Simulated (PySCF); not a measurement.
Intended: trans-ethylamine (C2H7N), singlet, at a GFN2-xTB geometry, DF-MP2/cc-pVDZ (PySCF).

PySCF was given this input:
```python
from pyscf import gto, scf, mp

mol = gto.Mole()
mol.atom = '''
    C     1.21347580   -0.33489211   -0.00053948
    C    -0.01511352    0.57959694   -0.00065065
    N    -1.29044637   -0.11469946    0.00111158
    H     2.12582993    0.25587901   -0.00190763
    H     1.21478843   -0.97056086    0.88382899
    H     1.21344556   -0.97257980   -0.88345425
    H     0.00625613    1.22117055   -0.88594093
    H     0.00760037    1.22319154    0.88313798
    H    -1.36186295   -0.71028181    0.82013011
    H    -1.36310650   -0.71215141   -0.81643455
'''
mol.basis = 'cc-pvdz'
mol.verbose = 3
mol.build()

mf = scf.RHF(mol)
mf = mf.density_fit(auxbasis='def2-universal-jkfit')
mf.kernel()

pt = mp.MP2(mf)
pt.kernel()
print('E(MP2) = %.10f' % pt.e_tot)
```

What the program printed (banner, timings and long lists left out):

```
converged SCF energy = -134.262037596554
E(DFRMP2) = -134.738004990385  E_corr = -0.475967393831014
E(SCS-DFRMP2) = -134.738081947747  E_corr = -0.476044351192525
E(MP2) = -134.7380049904
```

Problem. Why isn't this the intended calculation, and what should change?

Solution. frozen was left out, so core electrons are correlated in a valence basis. The run ends without an error, but with the wrong result: -134.73800 Eh against -134.73006 Eh for the correct input (-4.99 kcal/mol). Signs: MP2 correlation energy -0.4760 Eh in place of -0.4680 Eh. Mend: frozen=3.
```diff
-pt = mp.MP2(mf)
+pt = mp.MP2(mf, frozen=3)
 pt.kernel()
```
